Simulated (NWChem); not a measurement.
Species: C2H4F2OSi; SMILES O=C[C@H](F)[SiH2]F

```xyz
10

O     -1.0438    -2.2034     0.3320
C     -0.9250    -1.2059    -0.3216
C      0.3658    -0.4675    -0.5119
F      1.4284    -1.1558     0.0195
Si     0.3760     1.2410     0.3481
F     -0.8180     2.1233    -0.3149
H     -1.7937    -0.7174    -0.8382
H      0.5188    -0.3154    -1.5991
H      0.1134     1.0731     1.7993
H      1.6804     1.8973     0.0800
```
Atoms are numbered in this order, from 1.

Results from NWChem. Pople sets run with spherical d functions. Coordinates come from a PBE0/def2-SVP optimisation. Atomic charges in e: unrestrained fits to the electrostatic potential beside Mulliken populations; buried atoms are poorly determined by the fit.

For level B3LYP/def2-SVP:

```
Property      Result
------------  ------
Mulliken O1    -0.18
Mulliken C2     0.12
Mulliken F4    -0.24
ESP Si5         0.62
Mulliken Si5    0.71
```

Task: What are these values for level Hartree-Fock/6-31G*?

Result: 
| Item | Value |
|---|---|
| Mulliken O1 | -0.47 |
| Mulliken C2 | 0.28 |
| Mulliken F4 | -0.43 |
| ESP Si5 | 0.73 |
| Mulliken Si5 | 1.11 |
